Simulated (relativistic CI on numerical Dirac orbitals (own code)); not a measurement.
Radial Dirac CI calculation of Mn.

Command:

```sh
python run_levels.py task.json out
```

Input:

```
atom Mn  Z=25  charge=0  electrons=25
nucleus A=55  rms_radius_fm=3.7057
hamiltonian dirac-coulomb  breit=on  qed=on  c_scale=1
orbitals kli  potential=per-configuration
slater_scale 1
correlation none
mixing on
grid step=0.0125 r_max=149
scf mixing=0.4 start=green max_iterations=150 tolerance=1e-10 node_fill=0.05
configurations
  [Ar] 3d5 4s2
  [Ar] 3d6 4s
end
```

Output:

```
SCF 1: [Ar] 3d5 4s2
 iter      energy (Ha)   residual   last orbital (Ha)
    1     -1156.880263   4.49e-01     -0.30265
    2     -1157.214863   1.98e-01     -0.26576
    3     -1157.287689   9.29e-02     -0.26236
    4     -1157.304740   6.30e-03     -0.25465
    5     -1157.305062   1.21e-03     -0.25308
    6     -1157.304961   8.59e-04     -0.25306
    7     -1157.305014   6.68e-05     -0.25332
    8     -1157.305012   9.02e-06     -0.25330
    9     -1157.305014   1.47e-06     -0.25330
   10     -1157.305014   2.06e-08     -0.25330
   11     -1157.305014   2.50e-09     -0.25330
   12     -1157.305014   4.63e-11     -0.25330
SCF 2: [Ar] 3d6 4s
 iter      energy (Ha)   residual   last orbital (Ha)
    1     -1156.586142   5.38e-01     -0.30265
    2     -1157.134532   2.00e-01     -0.23909
    3     -1157.237726   1.33e-01     -0.27204
    4     -1157.234951   1.39e-01     -0.27004
    5     -1157.265157   6.09e-02     -0.30621
    6     -1157.270841   4.93e-03     -0.33717
    7     -1157.270940   3.56e-03     -0.33763
    8     -1157.271015   1.89e-03     -0.33917
    9     -1157.271051   7.81e-05     -0.34153
   10     -1157.271055   1.11e-04     -0.34138
   11     -1157.271064   6.95e-06     -0.34142
   12     -1157.271065   1.95e-06     -0.34142
   13     -1157.271065   8.01e-07     -0.34142
   14     -1157.271065   1.92e-07     -0.34142
   15     -1157.271065   1.31e-07     -0.34142
   16     -1157.271065   8.52e-08     -0.34142
   17     -1157.271065   1.43e-08     -0.34142
   18     -1157.271065   6.75e-10     -0.34142
   19     -1157.271065   1.60e-10     -0.34142
   20     -1157.271065   1.30e-11     -0.34142
orbital energies (Ha): 2p1/2 -23.5247  2p3/2 -23.1416  3s -3.2570  3p1/2 -2.1357  3p3/2 -2.0900  3d3/2 -0.3411  3d5/2 -0.3368  4s -0.2533
configuration averages (Ha): Dirac-Coulomb, Breit, QED
  3d5 4s2                      -1157.305014    0.409114    0.273400
  3d6 4s                       -1157.271065    0.408725    0.273239
levels: no., configuration, term, J, E (cm-1), weight
   1 3d5 4s2                6S   5/2              0.0  1.00
   2 3d6 4s                 6D   9/2          25847.9  1.00
   3 3d6 4s                 6D   7/2          26080.0  1.00
   4 3d6 4s                 6D   5/2          26253.6  1.00
   5 3d6 4s                 6D   3/2          26374.4  1.00
   6 3d6 4s                 6D   1/2          26445.7  1.00
   7 3d5 4s2                4G   11/2         29272.4  0.99
   8 3d5 4s2                4G   5/2          29283.1  0.99
   9 3d5 4s2                4G   9/2          29286.8  1.00
  10 3d5 4s2                4G   7/2          29288.3  0.99
  11 3d5 4s2                4P   5/2          33580.3  0.92
  12 3d5 4s2                4P   3/2          33623.7  0.94
  13 3d5 4s2                4P   1/2          33675.4  0.97
  14 3d5 4s2                4D   7/2          35016.4  0.58
lowest total energy -1156.849367 Ha
end: converged
```

Against the reference input this run has: SCF tolerance 1e-10. The reference run ends at -1156.849367 Ha with Breit and QED terms. The change (SCF tolerance 1e-10) leaves the energy and the levels as they were.

With so few configurations and no correlation, terms lie too far apart (by 10 to 50 % or more near neutrality), their order can be wrong, and levels of other configurations are missing. Terms and fine structure of an open d or f shell near neutrality can be off by tens of per cent either way.

Run time about 0.2 s of CPU on one thread of Neoverse-N1 (shared host).
